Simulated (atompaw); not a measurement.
# Au (Z = 79): PAW (atompaw) pseudisation with PBE, scalar-relativistic reference atom.

| Property | Result |
| --- | --- |
| Element | Au |
| Generator | atompaw 4.2.0.5 |
| Type | PAW |
| Functional | PBE |
| Relativity | scalar-relativistic |
| Frozen core | [Xe] 4f14 |
| Valence charge | 11 |
| Reference configuration | 5d10 6s0.5 6p0 (charge +0.5) |
| Partial waves | 6s (bound): rc 3.00 bohr; 6s channel at 1.45 Ry: rc 3.00 bohr; 6p (bound, empty): rc 3.00 bohr; 6p channel at 4.6 Ry: rc 3.00 bohr; 5d (bound): rc 3.00 bohr; 5d channel at 1.6 Ry: rc 3.00 bohr |
| Local potential | ultrasoft scheme with l = 3 at 0.5 Ry, radius 1.32 bohr |
| Core correction | smooth core density matched at 2.05 bohr |
| Augmentation charge | besselshape compensation charge, radius 2.95 bohr; PAW radius 3.00 bohr; waves and projectors: custom rrkj gramschmidtortho |

All-electron outer shells of the reference configuration (PBE, scalar-relativistic, ld1.x):

```csv
shell,level (eV),outermost node (bohr),outermost maximum (bohr)
4f,-85.19,–,0.37
5p,-63.91,0.52,0.96
5d,-10.96,0.56,1.21
6s,-9.38,1.11,2.27
6p,-3.57,1.32,3.26
```

Calculated quality:

```
Cutoffs needed                                           : 12 Ry and 18 Ry (the cutoffs (Ry, on a coarse ladder) from which the occupation-weighted sum of valence levels, in a spherical-Bessel basis at the reference potential, stays within 10 and 1 mRy of its value at 400 Ry)
Ghost test                                               : ghost state, extra bound levels that the all-electron valence spectrum of the same l lacks: s at -9.1 eV; a true bound ghost makes a file unfit for plane-wave use (spherical-Bessel basis up to 400 Ry, 20 bohr box)
Lowest eigenvalue of the overlap operator                : 0.14 (p channel)
Overlap eigenvalues printed by atompaw (projector basis) : 0.0374, 0.0517, 1.02, 1.98, 2.2, 1.16e+03
Share of each valence orbital outside the PAW sphere     : 6s 34 %, 6p 73 %, 5d 5 %
```

Generation and tests took about 13 s on one core of a shared server CPU.
